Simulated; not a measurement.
Results of a calculation; reference values are marked as such.
Hs3+, 105 electrons, occupied as [Rn] 5f14 6d3 7s1 6f1 (not the ground configuration). Level of theory: Dirac Kohn-Sham, PBE, spin-unpolarised, spherical densities, finite nucleus; open shells fill j = l - 1/2 first; Fermi nuclear charge, rms radius 5.97 fm (estimated from 0.836 A^(1/3) + 0.57 fm) (a radial shooting solver on a logarithmic mesh with Libxc functionals).

X-ray form factor f0, the Fourier transform of the density (f0(0) = 105):

| sin(theta)/lambda (1/angstrom) | f0 (electrons) |
|---|---|
| 0.05 | 103.844 |
| 0.1 | 100.854 |
| 0.15 | 96.839 |
| 0.2 | 92.319 |
| 0.25 | 87.596 |
| 0.3 | 82.888 |
| 0.4 | 74.053 |
| 0.5 | 66.360 |
| 0.6 | 59.866 |
| 0.8 | 49.902 |
| 1 | 42.793 |
| 1.25 | 36.316 |
| 1.5 | 31.313 |
| 2 | 23.476 |

The run behind this took 0.32 s on one thread of Arm Neoverse N1. The host was shared, so the time is rough.
